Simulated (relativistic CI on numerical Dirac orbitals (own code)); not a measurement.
# One change at a time: Mt10+

Base calculation: Dirac-Coulomb-Breit CI, orbitals from a KLI potential per configuration, model QED (radiative potential, 1s self-energy scaled to tabulated hydrogen-like ionisation energies), unscaled Slater integrals.

CI space (outside the closed core [Xe] 4f14 5d10): 5f13 6s2 6p6, 5f14 6s2 6p5, 5f13 6s2 6p5 6d, 5f14 6s 6p6, 5f13 6s2 6p5 6f, 5f12 6s2 6p6 6d, 5f13 6s 6p6 6d, 5f13 6s2 6p5 7s, 5f12 6s2 6p6 5g, 5f12 6s2 6p6 7s. Double excitations out of closed p, d and f shells are left out; levels of such configurations are missing from the list, as are those of other unlisted configurations, and high levels can miss mixing partners.

Variants: (1) configuration mixing switched off. Shifts of the energy above 5f14 6s2 6p5 2P°_3/2, in cm⁻¹, for the lowest level and the first level of each name with at least 55 % of one term (blank where a level changes its place among those of its configuration and J or its character, or is not in the variant):

```tsv
Level	Base	Δ(1)
5f14 6s2 6p5 2P°_3/2	0	0
5f13 6s2 6p6 2F°_7/2	106286	-670
5f13 6s2 6p6 2F°_5/2	145562	-658
5f14 6s2 6p5 2P°_1/2	317184	+1401
5f13 6s2 6p5 6d 4D_7/2	453103	-358
5f13 6s2 6p5 6d 4I_15/2	494570	-625
5f13 6s2 6p5 6d 4G_5/2	495300	-174
5f13 6s2 6p5 6d 4H_13/2	499839	-473
5f13 6s2 6p5 6d 2G_9/2	514045	-50
5f13 6s2 6p5 6d 4D_1/2	523796	+239
```

At this charge transitions that keep the count of f electrons are usually good to a few per cent. Levels and lines within the n = 5 or 6 shells can be off by up to 10 % or somewhat more, and those that change n by about 2 %, since core polarisation is missing. Levels that differ in their count of f electrons can be misplaced by several ten thousand cm⁻¹, since the correlation energy of f electrons is missing or only estimated; rates across such gaps can be off by orders of magnitude. The computed lowest level isn't the tabulated ground level, which NIST ASD gives as 5f13 2F°7/2; for such ions that label comes from theory and may be the wrong one.

Ionisation energy from one configuration of each of the two ions, the ground ones as tabulated or assumed: base 206.743 eV. The NIST ASD value (theoretical) is 202 ± 2.4 eV. The gap of more than 2 % comes from missing correlation, or from a tabulated value that is itself an estimate.

LS names give the leading component of a level, which can be under half, so a name can repeat, a term be missing and a line seem to break the LS rules.

Cost: of two timed runs behind this, the shorter took 0.97 s of wall time and the longer 0.98 s, on one thread of Intel Xeon 6975P-C (Granite Rapids). The hosts were shared with other jobs.
